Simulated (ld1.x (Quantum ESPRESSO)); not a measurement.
## Logarithmic derivatives: U (Z = 92), TM

| Quantity | Value |
| --- | --- |
| Element | U |
| Generator | ld1.x (Quantum ESPRESSO) 7.5 |
| Type | norm-conserving Troullier–Martins (Kleinman–Bylander form) |
| Functional | PBEsol |
| Relativity | scalar-relativistic |
| Frozen core | [Xe] 4f14 5d10 |
| Valence charge | 14 |
| Reference configuration | 5f3 6s2 6p6 6d1 7s2 7p0 |
| Partial waves | 6s (bound): rc 2.55 bohr; 6p (bound): rc 1.95 bohr; 6d (bound): rc 2.45 bohr; 5f (bound): rc 1.75 bohr |
| Local potential | all-electron potential smoothed inside 1.80 bohr (lloc = -1) |
| Core correction | none |

Occupied shells without a wave of their own: 7s. They enter only through the test configuration that unscreens the potential.

The phase is arctan(r·u′/u) with u = r·R(r), unwrapped; energies in Ry, scanned from -6 to 5 Ry. A pole is an energy at which the radial function vanishes at the test radius. The pseudo phase is shifted by a multiple of π to meet the all-electron one at the reference energy, and phase errors are pseudo minus all-electron; the curves can meet again beyond the range given. Levels narrower than the energy grid can be missing from the lists of poles.

| channel | radius (bohr) | reference energy (Ry) | poles, all-electron | poles, pseudo | unbroken range about the reference energy with phases within 0.05 rad | phase error 1 Ry above the reference energy (rad) |
| --- | --- | --- | --- | --- | --- | --- |
| s | 2.74 | -3.52 | -3.38, 3.89 | -3.87, -3.05, 3.51 | not even at the reference energy | -3.156 |
| p | 2.74 | -1.71 | -1.23 | -1.73, 2.38 | not even at the reference energy | -0.078 |
| d | 2.74 | -0.17 | 1.43 | 0.85, 4.69 | not even at the reference energy | -0.119 |
| f | 2.74 | -0.25 | -0.05 | -0.54, 4.78 | not even at the reference energy | -0.137 |

An occupied level of the Bessel-basis test differs from the generator's by 0.47 Ry, so cutoffs and ghosts were not judged. The potential misses its own reference levels by up to 6.6 eV, so it is not fit for use.

Phases in the s channel:

| E (Ry) | all-electron | pseudo |
| --- | --- | --- |
| -6.00 | 1.394 | 1.381 |
| -5.74 | 1.388 | 1.372 |
| -5.48 | 1.380 | 1.361 |
| -5.22 | 1.370 | 1.345 |
| -4.96 | 1.358 | 1.323 |
| -4.70 | 1.342 | 1.284 |
| -4.44 | 1.319 | 1.191 |
| -4.18 | 1.278 | 0.436 |
| -3.92 | 1.171 | -1.521 |
| -3.66 | 0.018 | -1.674 |
| -3.40 | -1.550 | -1.740 |
| -3.14 | -1.675 | -1.969 |
| -2.88 | -1.724 | -4.866 |
| -2.62 | -1.756 | -4.910 |
| -2.36 | -1.781 | -4.940 |
| -2.10 | -1.806 | -4.967 |
| -1.84 | -1.832 | -4.998 |
| -1.58 | -1.861 | -5.033 |
| -1.32 | -1.897 | -5.078 |
| -1.06 | -1.940 | -5.136 |
| -0.80 | -1.998 | -5.218 |
| -0.54 | -2.080 | -5.340 |
| -0.28 | -2.201 | -5.537 |
| -0.02 | -2.398 | -5.876 |
| 0.24 | -2.733 | -6.389 |
| 0.50 | -3.241 | -6.897 |
| 0.76 | -3.747 | -7.227 |
| 1.02 | -4.078 | -7.420 |
| 1.28 | -4.272 | -7.539 |
| 1.54 | -4.392 | -7.619 |
| 1.80 | -4.473 | -7.676 |
| 2.06 | -4.530 | -7.719 |
| 2.32 | -4.573 | -7.753 |
| 2.58 | -4.607 | -7.781 |
| 2.84 | -4.635 | -7.805 |
| 3.10 | -4.658 | -7.825 |
| 3.36 | -4.678 | -7.844 |
| 3.62 | -4.696 | -7.861 |
| 3.88 | -4.712 | -7.877 |
| 4.14 | -4.727 | -7.893 |
| 4.40 | -4.741 | -7.909 |
| 4.66 | -4.755 | -7.925 |
| 4.92 | -4.769 | -7.943 |

Run time: the calculation behind this needed 11 s (wall time) on one thread (processor not recorded).
